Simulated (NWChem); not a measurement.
Molecule: C2H5FInN; SMILES of its parts CC#N.[F][InH2]

```xyz
10

In     0.0777    -0.9724     0.0000
H      0.3919    -1.5027     1.6018
H      0.3919    -1.5027    -1.6018
F     -1.5192     0.2622     0.0000
C     -0.3895     3.0508     0.0000
C      0.6321     2.0314     0.0000
N      1.3711     1.1383     0.0000
H     -1.3344     2.4789     0.0000
H     -0.3189     3.6764    -0.9001
H     -0.3189     3.6764     0.9001
```
Atoms are numbered in this order, from 1.

Computed with NWChem. All runs use the structure optimised with PBE0/def2-SVP. Not confirmed as a minimum by frequencies. def2 effective core potentials on In; no spin-orbit coupling. Level SCAN/def2-SVP: energy and gradient on several grids; changes count from the extra-fine grid, which is no exact limit either.

| grid | size of the energy change (μHa) | largest change of a gradient component (μHa/bohr) | time, medium = 1 (rough) |
|---|---|---|---|
| xcoarse | 200 | 20000 | about 1 |
| coarse | 1000 | 3000 | about 1 |
| medium | 4000 | 2000 | about 1 |
| fine | 2000 | 600 | about 1 |
| xfine | < 10 | < 30 | 2 |
